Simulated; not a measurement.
Consider the redistribution: `C#CBBC` + `[F][AlH][PH2]` → `C#CBP` + `C[BH][AlH][F]`.

Isolated molecules relaxed with PBE0-D4/def2-TZVP; ΔE leaves out vibrations. CCSD(T)/CBS is the MP2 limit (def2-TZVPP, def2-QZVPP) plus CCSD(T) − MP2 in def2-TZVPP, frozen cores. Functionals use def2-TZVPP. B3LYP here is the variant with VWN-RPA as its local correlation; programs differ in this. One conformer a species, not always the lowest.

`C#CBBC`:

Cartesian coordinates in Å:
```
C -0.698 1.413 -2.546
C -0.782 1.135 -1.371
B -0.839 0.763 0.085
B 0.458 0.090 0.865
C 0.727 -1.438 1.037
H -0.637 1.665 -3.580
H -1.861 0.983 0.678
H 1.234 0.844 1.399
H 0.469 -1.665 2.083
H 1.789 -1.685 0.948
H 0.140 -2.104 0.404
```

`[F][AlH][PH2]`:

Z-matrix (Å, degrees):
```
Al
P 1 2.314
F 1 1.651 2 117.2
H 1 1.578 2 125.5 3 -176.0
H 2 1.422 1 91.6 3 -140.4
H 2 1.421 1 92.0 3 -46.0
```

`C#CBP`:

Cartesian coordinates in Å:
```
C 0.904 1.856 0.936
C 0.170 0.953 0.607
B -0.730 -0.171 0.178
P -0.024 -1.767 -0.510
H 1.543 2.656 1.229
H -1.903 -0.121 0.398
H 1.020 -1.311 -1.344
H -0.981 -2.094 -1.495
```

`C[BH][AlH][F]`:

```xyz
9

C    -0.525    0.929    0.987
B    -0.358    0.328   -0.437
Al    0.994   -1.226   -0.987
F     0.510   -2.794   -0.734
H    -1.363    0.328    1.388
H     0.300    0.800    1.689
H    -0.879    1.963    1.010
H    -1.115    0.744   -1.277
H     2.436   -1.072   -1.637
```

(1) Is it downhill or uphill in electronic energy at CCSD(T)/CBS, and by how much? (Estimate.)

(2) What do these levels give: PBE-D4, r2SCAN0-D4, ωB97X-V, ωB97M-V, PBE, B3LYP, r2SCAN0, CAM-B3LYP, RPA@PBE/def2-TZVPP, MP2/def2-SVP, MP2/def2-QZVPP, SCS-MP2/def2-QZVPP? (Best estimate.)

Largest T1 diagnostic among the species: 0.017.

Answers

(1) The program gave: Uphill: ΔE = +11.2 kcal/mol.

(2) Computed: PBE-D4 11.0, r2SCAN0-D4 12.2, ωB97X-V 11.3, ωB97M-V 11.9, PBE 11.1, B3LYP 11.4, r2SCAN0 12.2, CAM-B3LYP 11.5, RPA@PBE/def2-TZVPP 9.5, MP2/def2-SVP 8.7, MP2/def2-QZVPP 11.3, SCS-MP2/def2-QZVPP 11.0 kcal/mol.

In def2-TZVPP, CCSD(T) changes the Hartree–Fock value by −1.0 kcal/mol (the triples alone add −0.3 kcal/mol) and MP2 changes it by −0.7 kcal/mol. At CCSD(T), def2-SVP lies −2.8 kcal/mol from the extrapolated value and def2-TZVPP −0.4 kcal/mol. Leaving LDA and LC-ωPBE aside and taking each functional with its dispersion term where it has one, the values, not all of them listed here, spread over 2.2 kcal/mol, from revPBE-D4 to B97M-V.

Wall-clock times of runs on species here (6 to 11 atoms): revPBE-D4/def2-TZVPP single point (4 runs), 1.1 to 5.5 s each; PBE-D4/def2-TZVPP single point (4 runs), 1.4 to 8 s each; r2SCAN0-D4/def2-TZVPP single point (4 runs), 2.4 to 12 s each; B97M-V/def2-TZVPP single point (4 runs), 4.2 to 19 s each; PBE0-D4/def2-TZVP relaxation (4 runs), 11 s to 2 min each; PBE0-D4/def2-TZVP vibrational analysis (4 runs), 34 s to 7.4 min each. They ran on 2 threads of various Arm Neoverse and Intel Xeon processors. The hosts were shared, and the program was a development build.
